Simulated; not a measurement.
Values are calculated unless marked as measured or tabulated.
Task: Coulomb parameter of the 4d shell of the ruthenium ion Ru2+ in the model configuration [Kr] 4d4.5 5s1.5, as a second difference U = [E(n + 0.5) + E(n - 0.5) - 2 E(n)] / (0.5)^2 with all orbitals relaxed. "Bare": the charge of the atom changes with n. "Screened": the 5s shell takes up the change at fixed total charge, which measures U(4d,4d) + U(5s,5s) - 2 U(4d,5s). Level of theory: scalar-relativistic Kohn-Sham, PBE, spin-unpolarised, spherical densities, finite nucleus; Fermi nuclear charge, rms radius 4.4809 fm (a radial shooting solver on a logarithmic mesh with Libxc functionals). Estimate both.

Result: U(bare) = 13.130 eV, U(screened by 5s) = 1.962 eV, against the Slater integral F0(4d,4d) = 17.048 eV with frozen orbitals.

Cost: 5 timed runs behind this needed 0.08 s of wall time each, on one thread (processor not recorded).
